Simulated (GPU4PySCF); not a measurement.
Cu(hfac)(CO) (C₆HCuF₆O₃), SMILES [O+]#[C-]->[Cu]1[O]C(=CC(=[O]->1)C(F)(F)F)C(F)(F)F, multiplicity 1. Atoms are numbered in the order given.

```xyz
17

Cu    -0.5310     1.2857     1.3784
F      3.5056    -0.8297     0.4587
C      2.8220    -0.4130    -0.6178
F      2.9620    -1.3431    -1.5764
F      3.3930     0.7182    -1.0599
C      1.3476    -0.1507    -0.2427
C      0.3531    -0.8600    -0.9176
C     -1.0050    -0.6860    -0.6477
C     -2.0275    -1.5183    -1.4509
F     -2.8573    -0.7056    -2.1228
F     -1.4501    -2.3406    -2.3420
F     -2.7653    -2.2700    -0.6198
O     -1.5414     0.0817     0.1883
O      1.2139     0.7082     0.6629
H      0.6441    -1.5670    -1.6740
O     -1.3191     3.2233     3.4483
C     -1.0174     2.4802     2.6541
```

Geometry optimised at B3LYP-D3(BJ)/def2-TZVP. The spin state was assumed, not searched. The isomer is the one that the SMILES or the coordinates give; other isomers of the formula were not compared. The values are those of a single conformer.

Level of theory: r2SCAN/def2-TZVPD (GPU4PySCF).

Atomic charges (e):

```tsv
atom	IAO	MBIS
Cu1	0.86	0.59
F2	-0.27	-0.23
C3	0.80	0.69
F4	-0.28	-0.23
F5	-0.27	-0.23
C6	0.29	0.36
C7	-0.35	-0.54
C8	0.29	0.36
C9	0.80	0.69
F10	-0.27	-0.23
F11	-0.28	-0.23
F12	-0.27	-0.23
O13	-0.56	-0.49
O14	-0.56	-0.49
H15	0.19	0.22
O16	-0.17	-0.09
C17	0.07	0.07
```
